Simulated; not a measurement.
Results of a calculation; reference values are marked as such.
Gd11+, configuration [Kr] 4d9 4f6 5s2 (not the ground configuration). Code: a radial shooting solver on a logarithmic mesh with Libxc functionals. Model: non-relativistic Kohn-Sham, PBE, spin-polarised, spherical densities, point nucleus; open shells are filled with parallel spins first (spin-orbit coupling, left out, can overturn this in heavy ions); relativity is left out, which matters for an element this heavy.

Unscreened Slater integrals over Kohn-Sham orbitals (hartree). They are taken over the spin-up orbitals.

F0(4f,4f): 1.3249
F2(4f,4f): 0.66200
F4(4f,4f): 0.42238
F6(4f,4f): 0.30596
F0(4f,5s): 0.87592
G3(4f,5s): 0.12132
F0(4f,4d): 1.3795
F2(4f,4d): 0.68588
F4(4f,4d): 0.44395
G1(4f,4d): 0.79828
G3(4f,4d): 0.51237
G5(4f,4d): 0.36547
F0(4f,4p): 1.4062
F2(4f,4p): 0.70693
G2(4f,4p): 0.61442
G4(4f,4p): 0.42982
F0(5s,5s): 0.73603
F0(5s,4d): 0.89324
G2(5s,4d): 0.091686
F0(5s,4p): 0.89944
G1(5s,4p): 0.076832
F0(4d,4d): 1.4519
F2(4d,4d): 0.74306
F4(4d,4d): 0.49933
F0(4d,4p): 1.4805
F2(4d,4p): 0.76509
G1(4d,4p): 0.96605
G3(4d,4p): 0.60935
F0(4p,4p): 1.5128
F2(4p,4p): 0.79615

Derived for the open shells (J is the average intra-shell exchange parameter used in DFT+U). 4d: Racah B = F2/49 - 5 F4/441 = 0.009503 hartree, C = 35 F4/441 = 0.03963 hartree, C/B = 4.17, F4/F2 = 0.672, J = (F2 + F4)/14 = 0.08874 hartree. 4f: F4/F2 = 0.638, F6/F2 = 0.462, J = (286 F2 + 195 F4 + 250 F6)/6435 = 0.05411 hartree.

Cost: the calculation behind this took 0.17 s of wall time on one thread (processor not recorded).
